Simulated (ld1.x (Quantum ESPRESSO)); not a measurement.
# manganese (Mn): TM pseudisation with PW91, scalar-relativistic reference atom.

- Element: manganese
- Generator: ld1.x (Quantum ESPRESSO) 7.5
- Type: norm-conserving Troullier–Martins (Kleinman–Bylander form)
- Functional: PW91
- Relativity: scalar-relativistic
- Frozen core: [Ne]
- Valence charge: 15
- Reference configuration: 3s2 3p6 3d5 4s2 4p0
- Partial waves: 3s (bound): rc 1.15 bohr; 3p (bound): rc 1.45 bohr; 3d (bound): rc 1.85 bohr
- Local potential: all-electron potential smoothed inside 0.85 bohr (lloc = -2)
- Core correction: Bessel-smoothed model core, default radius (core density twice the valence density)

Occupied shells without a wave of their own: 4s. They enter only through the test configuration that unscreens the potential, and ld1.x also counts them in the model core charge.

All-electron outer shells of the reference configuration (PW91, scalar-relativistic, ld1.x):

| shell | level (eV) | outermost node (bohr) | outermost maximum (bohr) |
| --- | --- | --- | --- |
| 2s | -744.13 | 0.08 | 0.23 |
| 2p | -630.53 | – | 0.19 |
| 3s | -85.88 | 0.34 | 0.74 |
| 3p | -54.64 | 0.31 | 0.75 |
| 3d | -6.84 | – | 0.76 |
| 4s | -5.16 | 1.05 | 2.51 |
| 4p | -1.42 | 1.16 | 3.38 |

Question: Estimate the cutoffs (Ry, on a coarse ladder) from which the occupation-weighted sum of valence levels, in a spherical-Bessel basis at the reference potential, stays within 10 and 1 mRy of its value at 400 Ry.

Answer: 110 Ry and 160 Ry.

Question: What does a ghost test show?

Answer: No extra level below or beside the all-electron valence levels (s, p, d, f tested).

Question: Tests: 3s2 3p6 3d5 4s1 4p0; 3s2 3p6 3d5 4s0 4p0; 3s2 3p6 3d4 4s0 4p0; 3s2 3p6 3d5.5 4s1.5 4p0; 3s1 3p6 3d5 4s2 4p0; 3s2 3p5 3d5 4s2 4p0; 3s2 3p6 3d6 4s0 4p0. Which has the largest error in its energy relative to the reference configuration, and how large is it?

Answer: 3s2 3p6 3d4 4s0 4p0, with -1880 meV (all-electron minus pseudo) on +56.74 eV.

ld1.x takes every shell without a wave as core, so the model core holds the 4s electrons as well and exchange and correlation see them twice. This cancels in the reference configuration, but the file is broken for other ones, and its errors say nothing about a proper core correction.

Timing: the run behind this took 2.6 s (wall time) on one thread (processor not recorded).
